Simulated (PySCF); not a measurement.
# C6H12O: calculation against experiment

**Measured values to compare with.**

Abu-samha, Wang, Carroll, Saethre, Boerve, Phys. Chem. Chem. Phys. 2026 (oxygen 1s photoelectron spectroscopy of gaseous alcohols) lists, for the gas: O 1s binding energy of O1 538.311 eV; C 1s binding energy of C2 291.786 eV.

The runs below try to reproduce these values; the comparison stands at the end.

Species: C6H12O.
Atom-mapped SMILES: `[OH:1][CH:2]1[CH2:3][CH2:4][CH2:5][CH2:6][CH2:7]1` (hydrogens: H8 on O1; H9 on C2; H10, H11 on C3; H12, H13 on C4; H14, H15 on C5; H16, H17 on C6; H18, H19 on C7)

Geometry (PBE0-D3(BJ)/def2-TZVP, Å), atoms numbered from 1 in this order:
```xyz
19
C6H12O angstrom
O      2.2695    1.2419    0.5589
C      0.9476    0.7362    0.5538
C      0.1651    1.2027   -0.6632
C     -1.2630    0.6735   -0.6496
C     -1.2907   -0.8443   -0.5349
C     -0.5069   -1.3159    0.6818
C      0.9186   -0.7792    0.6672
H      2.7349    0.8583   -0.1899
H      0.4864    1.1646    1.4518
H      0.6797    0.8411   -1.5647
H      0.1814    2.2949   -0.7057
H     -1.7998    1.1081    0.2028
H     -1.7943    1.0003   -1.5478
H     -2.3231   -1.2019   -0.4821
H     -0.8529   -1.2828   -1.4403
H     -1.0123   -0.9675    1.5910
H     -0.4971   -2.4082    0.7335
H      1.4564   -1.1992   -0.1949
H      1.4648   -1.0858    1.5632
```

Runs made with PySCF (gas phase, on this PBE0-D3(BJ)/def2-TZVP geometry; non-relativistic but for the core-level run):

```json
{"level": "delta-SCF UKS SCAN, pcX-3 on the ionised atom, pcseg-2 elsewhere, spin-free X2C", "job": "ΔSCF core ionisation, 5 holes", "basis functions": "432"}
```

**Comparison with experiment**

**Core binding energies.** Delta-SCF UKS SCAN, pcX-3 on the ionised atom, pcseg-2 elsewhere, spin-free X2C in PySCF 2.14.0.

| level and atom | computed (eV) | measured (eV) | computed − measured (eV) |
| --- | --- | --- | --- |
| O 1s, O1 | 538.26 | 538.311 | -0.05 |
| C 1s, C2 | 291.68 | 291.786 | -0.11 |

Sources, in the order of the opening: Abu-samha, Wang, Carroll, Saethre, Boerve, Phys. Chem. Chem. Phys. 2026 (oxygen 1s photoelectron spectroscopy of gaseous alcohols). Against the first value of each row the mean signed difference is -0.08 eV and the largest in size -0.11 eV. The computed values are vertical, without vibrational structure; measured positions hang on the energy calibration. 

No measured geometry was used, and the causes of the misses weren't examined.

Timing: the PySCF run behind this (19 atoms in its input) took 6.3 min on 2 threads of Intel Xeon at 2.5 GHz, with a peak memory of 2.6 GiB. The host was shared, so the time is rough.
